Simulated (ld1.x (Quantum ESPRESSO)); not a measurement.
## PBE ultrasoft dataset for silicon (Si), scalar-relativistic all-electron reference.

```
Element                 : silicon
Generator               : ld1.x (Quantum ESPRESSO) 7.5
Type                    : ultrasoft
Functional              : PBE
Relativity              : scalar-relativistic
Frozen core             : [He]
Valence charge          : 12
Reference configuration : 2s2 2p6 3s2 3p2
Partial waves           : 2s (bound): rcut 0.95, rcutus 1.15 bohr; 3s (bound): rcut 0.95, rcutus 1.15 bohr; 2p (bound): rcut 0.85, rcutus 1.05 bohr; 3p (bound): rcut 0.85, rcutus 1.05 bohr; 3d channel at 0.3 Ry: rcut 0.85, rcutus 1.10 bohr; 3d channel at 0.6 Ry: rcut 0.85, rcutus 1.10 bohr
Local potential         : all-electron potential smoothed inside 0.85 bohr (lloc = -1)
Core correction         : Bessel-smoothed model core inside 0.65 bohr
Augmentation charge     : built from norm-conserving waves at rcut, not smoothed further
```

All-electron outer shells of the reference configuration (PBE, scalar-relativistic, ld1.x):

```
shell  level (eV)  outermost node (bohr)  outermost maximum (bohr)
   1s    -1785.94                      –                      0.07
   2s     -139.50                   0.15                      0.45
   2p      -95.56                      –                      0.39
   3s      -10.81                   0.72                      1.80
   3p       -4.08                   0.72                      2.17
```

(1) Is the overlap operator S = 1 + Σ q|β⟩⟨β| positive definite (Bessel basis up to 400 Ry)?

(2) Tests: 2s2 2p6 3s2 3p1; 2s2 2p6 3s2 3p0; 2s2 2p6 3s1 3p0; 2s2 2p6 3s0 3p0; 2s2 2p6 3s2 3p1.5; 2s2 2p5 3s2 3p2; 2s2 2p6 3s2 3p2.3. Which has the largest error in its energy relative to the reference configuration, and how large is it?

## Answers

(1) No: its lowest eigenvalue is -0.288, in the s channel, so the generalised eigenproblem breaks down once the basis is large enough.

(2) 2s2 2p6 3s0 3p0, with +12160 meV (all-electron minus pseudo) on +102.86 eV.

A Bessel basis up to 400 Ry misses an occupied level by 2.17 Ry, so cutoffs and ghosts were not judged. Its overlap operator is not positive definite in a basis up to 400 Ry (lowest eigenvalue s -0.29), so the file is unfit for use: the generalised eigenproblem breaks down once the basis is large enough, and its test numbers describe a broken file. The potential misses its own reference levels by up to 8.2 eV, so it is not fit for use.

Run time: the calculation behind this took 2.5 s of wall time on one thread (processor not recorded).
